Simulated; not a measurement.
Values are calculated unless marked as measured or tabulated.
How relativity changes the ionisation of the bohrium ion Bh3+ ([Rn] 5f14 6d4) to Bh4+ ([Rn] 5f14 6d3). Spin-unpolarised spherical Kohn-Sham, PBE, point nucleus unless stated (finite: rms radius 5.9733 fm), a radial shooting solver on a logarithmic mesh with Libxc functionals. A level marked "c x" has the speed of light scaled by that factor and shares open shells by 2j + 1; other Dirac levels either fill j = l - 1/2 first or share by 2j + 1.

level                               E(Bh3+) (hartree)  E(Bh4+) (hartree)  IE (eV)   HOMO  <r> HOMO (bohr)
non-rel.                                  -36737.5501        -36736.1514   38.060     6d            1.852
scalar-rel.                               -41567.1546        -41565.8154   36.442     6d            1.901
scalar-rel., finite nucleus               -41477.8097        -41476.4702   36.450     6d            1.900
Dirac, 2j+1 shares                        -41883.2882        -41881.9508   36.392  6d5/2            1.950
Dirac, low j first                        -41883.4750        -41882.1072   37.220  6d3/2            1.860
Dirac, 2j+1 shares, finite nucleus        -41790.6601        -41789.3223   36.403  6d5/2            1.949
Dirac, c x 1.5                            -38532.3602        -38530.9902   37.278  6d5/2            1.892
Dirac, c x 3                              -37140.9148        -37139.5234   37.862  6d5/2            1.861
Dirac, c x 100                            -36737.9019        -36736.5032   38.060  6d5/2            1.852

NIST Atomic Spectra Database: 37.3 eV (semi-empirical). The relativistic part of the total energy of Bh3+ is -5053 hartree (Dirac, 2j+1 shares, finite nucleus), 14 % of the non-relativistic value. Spin polarisation and multiplet splitting of open shells are left out at every level.

Beside tabulated values, note that relativity, absent from the non-relativistic runs, is large for the heavy elements, and spin-unpolarised runs miss the spin-polarisation part of the exchange energy of open shells, and scalar-relativistic runs lack spin-orbit coupling.

Run times: 18 timed runs behind this took 0.15 to 0.25 s of wall time each (median 0.23 s), on one thread (processor not recorded).
